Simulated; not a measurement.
Input (PBE-QIDH/def2-TZVPD):

Input:
```yaml
crystal:
  periodic: [false, false, false]
  atoms:
    - {symbol: Ge, position_ang: [-0.00000000, -0.00000000, -0.67615959]}
    - {symbol: S, position_ang: [0.00000000, 0.00000000, 1.35231918]}
basis:
  gaussian:
    orbitals: def2-TZVPD
hamiltonian:
  xc: {name: PBE-QIDH}
magnetization: {spin_polarized: false}
correlation: {electrons: outside_noble_gas}
```

Output:

```
Functional definition: PBE-QIDH
integrals: 0.05 GiB planned
625 factors; integrals over basis functions are off by at most 9.0e-4 eV
mean field: 0.30 GiB planned
mean field evaluation 1: about -67326.3443 eV, gradient 2.3e1 eV
mean field evaluation 2: about -67326.4452 eV, gradient 2.3e1 eV
mean field evaluation 4: about -67328.2529 eV, gradient 1.7e0 eV
mean field evaluation 8: about -67328.2629 eV, gradient 1.4e-1 eV
mean field evaluation 16: about -67328.2631 eV, gradient 2.0e-5 eV
mean field -67328.26306141 eV, -2474.2680307709 hartree, gradient 1.7e-6 eV, S^2 0.000000; 0 other end points of the search recorded, 0 dependent functions left out
19 core orbitals not correlated
reference -67328.26307311 eV, -2474.2680312009 hartree; 5, 5 occupied and 76, 76 virtual orbitals, 625 factors
second order -8.07467017 eV of doubles, -0.00000000 eV of singles
Total energy: -67330.95462983 eV, -2474.3669440861 hartree
```
